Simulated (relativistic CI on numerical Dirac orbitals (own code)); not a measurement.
## Energy levels of Rf⁴⁵⁺

These numbers are calculated, not measured: Dirac-Coulomb-Breit CI, KLI orbitals optimised for each configuration, model QED (radiative potential, 1s self-energy scaled to tabulated hydrogen-like ionisation energies), unscaled Slater integrals (own radial code, finite nucleus).

Configuration list (outside the closed core [Ar] 3d10): 4s2 4p6 4d10 4f13, 4s2 4p6 4d9 4f14, 4s2 4p6 4d10 4f12 5s, 4s2 4p6 4d10 4f11 5s2, 4s2 4p6 4d10 4f12 5p, 4s2 4p5 4d10 4f14, 4s2 4p6 4d10 4f11 5s 5p, 4s2 4p6 4d10 4f12 5d, 4s2 4p6 4d9 4f13 5s, 4s2 4p6 4d10 4f11 5p2, 4s2 4p6 4d9 4f12 5s2, 4s 4p6 4d10 4f14, 4s2 4p6 4d8 4f14 5s, 4s2 4p6 4d10 4f12 5f, 4s2 4p6 4d9 4f13 5p, 4s2 4p6 4d10 4f12 6s. Levels of other configurations are missing.

```tsv
No.	Configuration	Term	J	E (Ry)	%	Landé g	jj configuration (%)
41	4f12(3P) 5p	4P°	3/2	33.7962	26	1.208	4f5/2^5 4f7/2^7 5p1/2 (96)
42	4f12(3P) 5p	2D°	5/2	33.8712	27	1.064	4f5/2^5 4f7/2^7 5p1/2 (96)
43	4f12(1I) 5p	2K°	13/2	33.9192	68	0.974	4f5/2^5 4f7/2^7 5p1/2 (98)
44	4f12(1I) 5p	2H°	11/2	33.9636	61	1.034	4f5/2^5 4f7/2^7 5p1/2 (98)
45	4f12(3P) 5p	4P°	1/2	34.0809	52	1.786	4f5/2^5 4f7/2^7 5p1/2 (100)
46	4f12(3P) 5p	4D°	3/2	34.2239	47	1.252	4f5/2^5 4f7/2^7 5p1/2 (100)
47	4f12(3H) 5p	4I°	9/2	34.9900	50	0.837	4f5/2^4 4f7/2^8 5p1/2 (100)
48	4f12(3H) 5p	2G°	7/2	35.1616	42	0.885	4f5/2^4 4f7/2^8 5p1/2 (100)
49	4f12(1D) 5p	2F°	5/2	35.5048	44	0.882	4f5/2^4 4f7/2^8 5p1/2 (97)
50	4f12(1D) 5p	2D°	3/2	35.5989	41	0.979	4f5/2^4 4f7/2^8 5p1/2 (97)
51	4f12(1S) 5p	2P°	1/2	36.7030	69	0.658	4f5/2^4 4f7/2^8 5p1/2 (97)
52	4s2 4p6 4d9 4f14	2D	3/2	40.0013	100	0.790	4d3/2^3 4d5/2^6 (100)
53	4f12(3H) 5p	4I°	15/2	44.2228	93	1.184	4f7/2^6 5p3/2 (98)
54	4f12(3H) 5p	2G°	9/2	44.2960	62	1.107	4f7/2^6 5p3/2 (98)
55	4f12(3F) 5p	4G°	11/2	44.3229	46	1.165	4f7/2^6 5p3/2 (98)
56	4f12(1G) 5p	2G°	9/2	44.4748	45	1.170	4f7/2^6 5p3/2 (100)
57	4f12(3H) 5p	4H°	13/2	44.4931	65	1.169	4f7/2^6 5p3/2 (98)
58	4f12(3F) 5p	2F°	7/2	44.5000	48	1.145	4f7/2^6 5p3/2 (99)
59	4f12(3F) 5p	2D°	5/2	44.5367	41	1.033	4f7/2^6 5p3/2 (99)
60	4f12(3F) 5p	4G°	11/2	44.6284	48	1.165	4f7/2^6 5p3/2 (99)
61	4f12(1D) 5p	2D°	5/2	44.9326	50	1.167	4f7/2^6 5p3/2 (98)
62	4f12(1D) 5p	2P°	3/2	45.0363	44	1.133	4f7/2^6 5p3/2 (97)
63	4f12(1D) 5p	2F°	7/2	45.1755	51	1.172	4f7/2^6 5p3/2 (98)
64	4f12(1D) 5p	2P°	1/2	45.2254	60	0.756	4f7/2^6 5p3/2 (97)
65	4f12(3H) 5p	4G°	7/2	45.9510	58	0.989	4f5/2^5 4f7/2^7 5p3/2 (99)
66	4f12(1S) 5p	2P°	3/2	46.0152	39	1.336	4f7/2^6 5p3/2 (97)
67	4f12(3H) 5p	4I°	13/2	46.0313	69	1.096	4f5/2^5 4f7/2^7 5p3/2 (100)
68	4f12(3H) 5p	4G°	9/2	46.0782	42	1.056	4f5/2^5 4f7/2^7 5p3/2 (99)
69	4f12(3H) 5p	4H°	11/2	46.2280	44	1.095	4f5/2^5 4f7/2^7 5p3/2 (100)
70	4f12(3H) 5p	4G°	5/2	46.2510	26	1.000	4f5/2^5 4f7/2^7 5p3/2 (98)
71	4f12(1G) 5p	2G°	7/2	46.2786	34	1.044	4f5/2^5 4f7/2^7 5p3/2 (99)
72	4f12(3H) 5p	2I°	11/2	46.2880	33	1.080	4f5/2^5 4f7/2^7 5p3/2 (100)
73	4f12(3F) 5p	2F°	5/2	46.2976	38	1.042	4f5/2^5 4f7/2^7 5p3/2 (99)
74	4f12(3H) 5p	2H°	9/2	46.3129	30	1.076	4f5/2^5 4f7/2^7 5p3/2 (100)
75	4f12(3F) 5p	4F°	7/2	46.3144	39	1.090	4f5/2^5 4f7/2^7 5p3/2 (100)
76	4f12(3F) 5p	2D°	3/2	46.4093	51	0.853	4f5/2^5 4f7/2^7 5p3/2 (99)
77	4f12(3F) 5p	4G°	9/2	46.4611	53	1.113	4f5/2^5 4f7/2^7 5p3/2 (100)
78	4f12(1I) 5p	2H°	9/2	46.6990	86	0.922	4f5/2^5 4f7/2^7 5p3/2 (98)
79	4f12(3P) 5p	4P°	5/2	46.7095	45	1.247	4f5/2^5 4f7/2^7 5p3/2 (97)
80	4f12(1I) 5p	2K°	15/2	46.7589	93	1.069	4f5/2^5 4f7/2^7 5p3/2 (98)
81	4f12(3P) 5p	2P°	1/2	46.8085	48	0.501	4f5/2^5 4f7/2^7 5p3/2 (93)
82	4f12(3F) 5p	4D°	3/2	46.8454	29	1.143	4f5/2^5 4f7/2^7 5p3/2 (95)
83	4f12(3P) 5p	4D°	7/2	46.9188	52	1.190	4f5/2^5 4f7/2^7 5p3/2 (96)
84	4f12(1I) 5p	2I°	11/2	47.0778	60	0.987	4f5/2^5 4f7/2^7 5p3/2 (97)
85	4f12(3P) 5p	2S°	1/2	47.1880	36	1.661	4f5/2^5 4f7/2^7 5p3/2 (99)
86	4f12(1I) 5p	2I°	13/2	47.1936	71	1.040	4f5/2^5 4f7/2^7 5p3/2 (98)
87	4f12(3P) 5p	4D°	5/2	47.2377	59	1.306	4f5/2^5 4f7/2^7 5p3/2 (99)
88	4f12(3P) 5p	4S°	3/2	47.3579	41	1.473	4f5/2^5 4f7/2^7 5p3/2 (99)
89	4f12(3H) 5p	4G°	5/2	47.8361	59	0.718	4f5/2^4 4f7/2^8 5p3/2 (98)
90	4f12(3H) 5p	4H°	7/2	47.9956	40	0.854	4f5/2^4 4f7/2^8 5p3/2 (99)
91	4f12(3H) 5p	2I°	11/2	48.0044	41	0.991	4f5/2^4 4f7/2^8 5p3/2 (99)
92	4f12(3H) 5p	2H°	9/2	48.1386	35	0.935	4f5/2^4 4f7/2^8 5p3/2 (99)
93	4f12(1D) 5p	2P°	3/2	48.4123	35	1.035	4f5/2^4 4f7/2^8 5p3/2 (96)
94	4f12(1D) 5p	2D°	5/2	48.4289	36	1.031	4f5/2^4 4f7/2^8 5p3/2 (97)
95	4f12(1D) 5p	2F°	7/2	48.6122	43	1.088	4f5/2^4 4f7/2^8 5p3/2 (97)
96	4f12(1D) 5p	2P°	1/2	48.7049	53	0.582	4f5/2^4 4f7/2^8 5p3/2 (94)
97	4s2 4p6 4d10 4f11 5s2	4I°	15/2	49.5580	77	1.160	4f7/2^5 (96)
98	4f12(1S) 5p	2P°	3/2	49.7288	59	1.311	4f5/2^4 4f7/2^8 5p3/2 (97)
99	4s2 4p6 4d10 4f11 5s2	2G°	9/2	49.9682	46	1.141	4f7/2^5 (99)
100	4s2 4p6 4d10 4f11 5s2	2H°	11/2	50.1341	51	1.133	4f7/2^5 (96)
101	4s2 4p6 4d10 4f11 5s2	2P°	3/2	50.2446	39	1.175	4f7/2^5 (99)
102	4s2 4p6 4d10 4f11 5s2	2D°	5/2	50.7334	58	1.150	4f7/2^5 (95)
103	4s2 4p6 4d10 4f11 5s2	2F°	7/2	51.0093	47	1.147	4f7/2^5 (93)
104	4s2 4p6 4d10 4f11 5s2	4I°	13/2	51.2763	92	1.088	4f5/2^5 4f7/2^6 (98)
105	4s2 4p6 4d10 4f11 5s2	2H°	9/2	51.6611	39	1.032	4f5/2^5 4f7/2^6 (98)
106	4s2 4p6 4d10 4f11 5s2	4G°	11/2	51.7615	40	1.122	4f5/2^5 4f7/2^6 (95)
107	4s2 4p6 4d10 4f11 5s2	4F°	7/2	51.8052	62	1.104	4f5/2^5 4f7/2^6 (99)
108	4s2 4p6 4d10 4f11 5s2	2K°	15/2	51.8521	57	1.059	4f5/2^5 4f7/2^6 (95)
109	4s2 4p6 4d10 4f11 5s2	4S°	3/2	51.8801	49	1.313	4f5/2^5 4f7/2^6 (99)
110	4s2 4p6 4d10 4f11 5s2	4G°	9/2	52.0488	69	1.157	4f5/2^5 4f7/2^6 (98)
```

Energies count from the lowest computed level; ° marks odd parity. Percentages are summed over parent terms; the parents shown are those of the largest component, closed shells are left out there. Filled j subshells are mostly left out of the jj labels.

The mean weight of the leading LS term, summed over parents, in these 70 levels is 51 %, and that of the leading jj configuration (from the same eigenvectors) 98 %, so jj coupling describes them better and the LS labels are nominal.

At this charge energies of transitions that change n are usually good to better than 1 %, and those within a shell (Δn = 0) to a few per cent.

LS names give the leading component of a level, which can be under half, so a name can repeat, a term be missing and a line seem to break the LS rules.

Timing: the run behind this took 3.6 s of wall time on one thread (processor not recorded).
